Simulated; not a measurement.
A set of 12 reactions (isomerisation), with CCSD(T)/CBS values in kJ/mol:

| reaction | ΔE |
| --- | --- |
| `OC#CO` → `O=C1CO1` | -147.6 |
| `[SnH3][CH2]C1=CC1` → `C#C[CH](C)[SnH3]` | -69.7 |
| `COBC=O` → `B1COCO1` | -42.8 |
| `C/C(C=S)=C/N` → `C=C(C)SC=N` | 30.5 |
| `C[CH2][GaH][SeH]` → `[CH3][Ga]([CH3])[SeH]` | -48.7 |
| `BC(=C)S` → `BSC=C` | -78.7 |
| `[NH2][GeH2][CH]=O` → `N=[C](O)[GeH3]` | 0.7 |
| `CN1[SiH2]C1F` → `FC1NC[SiH2]1` | -23.0 |
| `[CH3][Al]([F])[I]` → `F[CH2][AlH][I]` | 317.4 |
| `CC1C=C1F` → `FC1=CCC1` | -129.8 |
| `BC(=O)CCl` → `ClB1CCO1` | -293.6 |
| `OC(O)(O)[SiH3]` → `OCO[SiH2]O` | -258.6 |

Gas-phase electronic energies from the program, PBE0-D4/def2-TZVP geometries. CBS: MP2 limit from def2 TZ/QZ plus the TZ coupled-cluster correction, frozen cores. DFT in def2-TZVPP. B3LYP here is the variant with VWN-RPA as its local correlation; programs differ in this. Elements past krypton have def2 core potentials. For Ga, Ge, I, Se, Sn outer-core shells are correlated without core-valence functions, which leaves a few kJ/mol of doubt a bond. Scalar relativity is left out up to krypton. One conformer a species, not always the lowest. Close contacts that the SMILES don't draw, and that count in the energies: Si···N 2.29 Å in `FC1NC[SiH2]1`; Cl···B 2.37 Å in `BC(=O)CCl`.

Task: Give the mean, mean absolute and largest difference (level minus CCSD(T)/CBS, kJ/mol) for: PBE-D4, PBE0-D4, B3LYP-D4, ωB97X-V, ωB97M-V, PBE, PBE0, B3LYP, HF/def2-TZVPP, CCSD/def2-TZVPP, HF/def2-QZVPP, MP2/def2-QZVPP, SCS-MP2/def2-QZVPP, MP2/CBS(def2). (An estimate is asked.)

Result: Computed: 
```tsv
level	mean	mean absolute	largest
PBE-D4	3.7	13.1	29.2
PBE0-D4	0.9	10.0	26.7
B3LYP-D4	4.0	6.9	15.8
ωB97X-V	-1.1	7.1	-20.5
ωB97M-V	-0.2	4.0	10.2
PBE	3.9	12.8	28.6
PBE0	1.1	10.0	27.3
B3LYP	4.3	7.1	14.3
HF/def2-TZVPP	0.3	8.1	-20.5
CCSD/def2-TZVPP	-0.9	1.9	-4.2
HF/def2-QZVPP	0.6	8.4	-23.2
MP2/def2-QZVPP	-0.5	5.5	13.4
SCS-MP2/def2-QZVPP	0.1	4.0	-11.8
MP2/CBS(def2)	-0.3	5.3	14.2
```

The largest T1 diagnostic in the set is 0.017, for `O=C1CO1` (customary mark 0.02).

CCSD(T)/CBS is a level of theory with its own doubt, and the functionals carry their triple-zeta basis error, so these figures describe this set and don't rank the functionals.

Wall times of runs on species here (6 to 13 atoms): PBE-D4/def2-TZVPP single point (24 runs), 1.1 to 6.5 s each on 2 to 4 threads, plus one NVIDIA H100 GPU for 2 of the runs; wB97X-V/def2-TZVPP single point (24 runs), 2.5 to 17 s each on 2 to 4 threads, plus one NVIDIA H100 GPU for 2 of the runs; MP2/def2-QZVPP single point (24 runs), 4.6 to 51 s each on 2 to 4 threads, plus one NVIDIA H100 GPU for 2 of the runs; PBE0-D4/def2-TZVP vibrational analysis (13 runs), 37 s to 5 min each on 2 to 4 threads. They ran on various AMD EPYC, Arm Neoverse and Intel Xeon processors (where recorded). Some hosts and some GPUs were shared, so the times are rough. The program was a development build.
